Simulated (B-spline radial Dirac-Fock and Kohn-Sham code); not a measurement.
The computed values come from a radial B-spline solver: ΔSCF Dirac-Fock with Breit, self-energy and vacuum polarisation, finite nucleus, configuration average. Free atoms and ions in their tabulated ground configurations, energies from the vacuum level.

**Question.** Order these levels by binding energy, lowest first.
A. Cf⁷⁺ 4p1/2
B. Yb⁺ 3p3/2
C. Pm 3p3/2
D. Nd 3p1/2
E. Pm²⁺ 3d3/2
F. Es⁺ 4s

**Answer.** E (1071.2 eV), C (1364.7 eV), D (1409.3 eV), A (1752.3 eV), F (1900.2 eV), B (1961.4 eV).

**Question.** Order these levels by binding energy, lowest first.
A. U⁶⁺ 6p1/2
B. Np⁺ 5d5/2
C. Xe⁺ 4d3/2
D. Ta⁶⁺ 5p1/2
E. Pb⁵⁺ 5p3/2
F. At⁵⁺ 5p3/2

**Answer.** C (79.27 eV), A (100.4 eV), B (116.5 eV), D (129.5 eV), E (153.7 eV), F (181.7 eV).

**Question.** Order these levels by binding energy, lowest first.
A. Pa²⁺ 4s
B. Br⁷⁺ 2s
C. U³⁺ 4p3/2
D. Er⁴⁺ 3p1/2
E. Am⁵⁺ 4d5/2
F. Sm²⁺ 3d5/2

**Answer.** E (909.8 eV), C (1081.6 eV), F (1098.6 eV), A (1410.5 eV), B (1914.1 eV), D (2071.4 eV).

**Question.** Order these levels by binding energy, lowest first.
A. Sg⁺ 4f7/2
B. Tl 4d3/2
C. Te³⁺ 3d3/2
D. Pb⁷⁺ 4p3/2
E. Bi³⁺ 4p3/2
F. Re³⁺ 4s

**Answer.** B (416.7 eV), C (625.2 eV), F (673.6 eV), E (722.3 eV), D (761.6 eV), A (778.7 eV).
